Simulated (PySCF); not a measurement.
Cartesian coordinates in Å; atom numbers follow the order of the lines, from 1:
```xyz
37

Si    0.710   -0.052    0.266
C     1.062   -0.193    2.101
C     1.128   -1.618    2.648
H     0.263    0.367    2.620
H     1.997    0.355    2.314
H     1.256   -1.631    3.742
H     0.207   -2.171    2.409
H     1.968   -2.183    2.216
C     2.133   -0.557   -0.842
C     2.409   -2.057   -0.922
H     3.029   -0.014   -0.494
H     1.917   -0.149   -1.844
H     3.210   -2.288   -1.641
H     2.719   -2.469    0.051
H     1.511   -2.614   -1.231
O     0.382    1.526   -0.173
C    -0.593    2.349    0.442
C    -1.415    3.016   -0.646
C     0.093    3.357    1.347
H    -1.274    1.726    1.058
H    -0.761    3.623   -1.291
H    -2.188    3.669   -0.215
H    -1.909    2.262   -1.276
H     0.672    2.847    2.132
H     0.787    3.976    0.759
H    -0.640    4.018    1.834
O    -0.639   -1.009    0.043
C    -1.640   -0.972   -0.951
C    -2.442   -2.254   -0.838
C    -1.070   -0.768   -2.346
H    -2.315   -0.120   -0.731
H    -1.802   -3.121   -1.061
H    -3.291   -2.255   -1.538
H    -2.829   -2.370    0.184
H    -0.527    0.187   -2.413
H    -0.378   -1.585   -2.605
H    -1.876   -0.753   -3.095
```

Geometry: PBE0-D3(BJ)/def2-SVP; GIAO shifts from PySCF 2.14.0 with density-fitted response routines, gas phase, non-relativistic, averaged over equivalent atoms.

At KT2/pcSseg-1 (348 basis functions):
```json
{"atoms": "Si1", "δ (ppm)": "-3.7"}
{"atoms": "C17/C28", "δ (ppm)": "69.0"}
{"atoms": "C18/C19/C29/C30", "δ (ppm)": "27.3"}
{"atoms": "C2/C9", "δ (ppm)": "13.1"}
{"atoms": "C3/C10", "δ (ppm)": "11.0"}
{"atoms": "H20/H31", "δ (ppm)": "4.30"}
{"atoms": "H21/H22/H23/H24/H25/H26/H32/H33/H34/H35/H36/H37", "δ (ppm)": "1.23"}
{"atoms": "H6/H7/H8/H13/H14/H15", "δ (ppm)": "1.12"}
{"atoms": "H4/H5/H11/H12", "δ (ppm)": "0.62"}
{"atoms": "O16/O27", "δ (ppm)": "104.3"}
```

Shifts are taken against calculated references (same method and geometry level): 29Si (361.05 ppm), 13C (183.22 ppm), 1H (31.18 ppm) vs TMS; H2O for 17O (330.66 ppm).

**Question.** Predict the values at PBE0/pcSseg-1 on the same geometry.

**Answer.** 
```
                                          atoms  δ at PBE0/pcSseg-1  change
                                            Si1                -3.2    +0.5
                                        C17/C28                66.3    -2.7
                                C18/C19/C29/C30                26.8    -0.5
                                          C2/C9                10.9    -2.2
                                         C3/C10                 9.7    -1.3
                                        H20/H31                3.99   -0.31
H21/H22/H23/H24/H25/H26/H32/H33/H34/H35/H36/H37                1.21   -0.02
                           H6/H7/H8/H13/H14/H15                1.07   -0.05
                                  H4/H5/H11/H12                0.48   -0.14
                                        O16/O27                89.5   -14.8
```

Shifts are taken against calculated references (same method and geometry level): 29Si (σref 351.99) and 13C (σref 184.41) and 1H (σref 31.27) against TMS; 17O (σref 334.56) vs H2O.

The largest change is at O16/O27 (oxygen bonded to C, Si). Cost: 348 basis functions. The order of the carbon signals is the same at both levels.

The averaged O atoms aren't alike in the static structure (σ from 218 to 234 ppm); the average presumes fast exchange among these sites. Experimental scales use liquid or dissolved standards, which lie at an offset from isolated H2O (liquid H2O: subtract about 36 ppm).

Wall times with 37 atoms in the input: KT2/pcSseg-1 NMR shielding, 2 min; PBE0/pcSseg-1 NMR shielding, 2.1 min. They ran on 2 threads of AMD EPYC 7R43. The times give a sense of scale, and aren't a controlled comparison. The hosts were shared with other jobs, which can slow a run.
